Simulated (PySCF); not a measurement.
An unknown gives this computed stick spectrum. The calculation used TDDFT CAM-B3LYP/def2-SVPD, vertical, gas phase, core orbitals frozen in the response (PySCF). Geometries: GFN2-xTB, one conformer each.

| state | E (eV) | f |
| --- | --- | --- |
| S1 | 4.97 | 0.0004 |
| S2 | 5.53 | 0.0014 |
| S3 | 5.75 | 0.203 |
| S4 | 6.26 | 0.0034 |
| S5 | 6.74 | 0.029 |
| S6 | 6.93 | 0.0027 |
| S7 | 7.22 | 0.013 |
| S8 | 7.39 | 0.0000 |

Triplets computed (Tamm–Dancoff): 3.79, 4.65, 5.20 eV.

Question: Which structure fits?
A. `CS/C(=C\F)[SiH2]F`
B. `[Si@@H](CF)(C=O)[C@H](F)C`
C. `C=CC[Si@](N)(S)C#N`
D. `C[C@@H](F)[SiH2]C=O`
E. `O=C[Si@@H](O[SiH3])[C@H](F)C`

Answer: A. Its S1 lies at 4.97 eV; the nearest of the others has S1 at 6.26 eV. S1 is HOMO→LUMO (90%). Löwdin shares by element: HOMO sulfur 48%, carbon 40%; LUMO silicon 33%, hydrogen 18% or more, sulfur 18% (atoms not listed hold the other 31%). At the same level the other candidates give, for their lowest levels:
- `C[C@@H](F)[SiH2]C=O`: 3.25 eV (f 0.000); 6.43 eV (f 0.002); 6.59 eV (f 0.005); 6.70 eV (f 0.048); 7.64 eV (f 0.018); T1 2.57 eV; HOMO -8.71, LUMO -0.61 eV
- `C=CC[Si@](N)(S)C#N`: 6.26 eV (f 0.010); 6.40 eV (f 0.020); 6.64 eV (f 0.071); 6.86 eV (f 0.024); 6.91 eV (f 0.065); T1 4.33 eV; HOMO -8.93, LUMO 0.42 eV
- `C[C@@H](F)[Si@@H](C=O)CF`: 3.19 eV (f 0.001); 6.29 eV (f 0.034); 6.62 eV (f 0.008); 6.83 eV (f 0.049); 7.03 eV (f 0.031); T1 2.50 eV; HOMO -8.72, LUMO -0.73 eV
- `C[C@@H](F)[Si@@H](C=O)O[SiH3]`: 3.22 eV (f 0.001); 6.20 eV (f 0.030); 6.28 eV (f 0.015); 6.99 eV (f 0.033); 7.11 eV (f 0.003); T1 2.54 eV; HOMO -8.63, LUMO -0.66 eV

Conformer computed: `[CH3:1][S:2]/[C:3](=[CH:4]\[F:5])[SiH2:6][F:7]`: C1–S2–C3–C4 0°, S2–C3–Si6–F7 179°.

Cost: 5 timed runs behind this (TDDFT CAM-B3LYP/def2-SVPD; inputs of 13 to 17 atoms) took 55 s to 1.9 min of wall time each (median 1.9 min), on one thread of Arm Neoverse N1 or Arm Neoverse V1. The hosts were shared with other jobs, which can slow a run.
